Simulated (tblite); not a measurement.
C5H9BClN.
Atom-mapped SMILES: `[CH2:1]=[CH:2][CH2:3][B@@H-:4]([Cl:5])[N+:6]#[C:7][CH3:8]` (hydrogens: H9, H10 on C1; H11 on C2; H12, H13 on C3; H14 on B4; H15, H16, H17 on C8)

Geometry (GFN2-xTB, Å), atoms numbered from 1 in this order:
```xyz
17
C5H9BClN angstrom
C     -2.118    0.631    0.773
C     -1.867   -0.332   -0.097
C     -1.116   -0.154   -1.368
B      0.379   -0.832   -1.278
Cl     1.423   -0.364   -2.747
N      1.077   -0.140   -0.170
C      1.600    0.556    0.579
C      2.259    1.404    1.513
H     -2.647    0.452    1.694
H     -1.819    1.651    0.589
H     -2.184   -1.345    0.118
H     -1.037    0.907   -1.608
H     -1.653   -0.643   -2.182
H      0.411   -1.998   -1.083
H      1.783    2.385    1.515
H      2.196    0.971    2.511
H      3.307    1.512    1.231
```

Method: GFN2-xTB as coded in tblite; computed harmonic values from a numerical Hessian at the method's own geometry, unscaled. This tight-binding method is rough: wavenumbers can miss measured ones by several per cent, in bad cases by 10 to 20. Modes of hydrogen on boron can be 10 to 20 % off. One conformer, not necessarily the lowest. The optimisation stopped once no atom felt more than 0.01 eV/Å.

Lowest wavenumbers of the output (negative numbers stand for imaginary wavenumbers):
```
mode    cm-1
  1     -33.1
  2      31.9
  3      61.7
  4      79.1
  5      99.6
  6     161.0
  7     250.5
  8     288.7
  9     302.2
 10     379.3
```

Is this structure a minimum?

Not by this Hessian. 1 mode is imaginary beyond 20i (33i cm⁻¹), so at this level the point lies at or near a first-order saddle. The curvature is small, so loose convergence or finite differences may be the whole cause.

Which atoms move in the imaginary mode?

33i: H16 (methyl hydrogen) 35 %, H17 (methyl hydrogen) 32 %, H15 (methyl hydrogen) 31 %. These are shares of the mass-weighted motion.

What is the remedy?

Step along that mode in both directions, optimise again with tighter thresholds and repeat the frequencies. The zero-point energy of this point (81.0 kcal/mol) counts the 44 real modes alone, and thermal corrections from it aren't those of a minimum.

Timing: the GFN2-xTB harmonic vibrations run behind this (17 atoms in its input) needed 0.61 s of wall time on one thread of Arm Neoverse V1, with a peak memory of 0.18 GiB. The host was shared, so the time is rough.
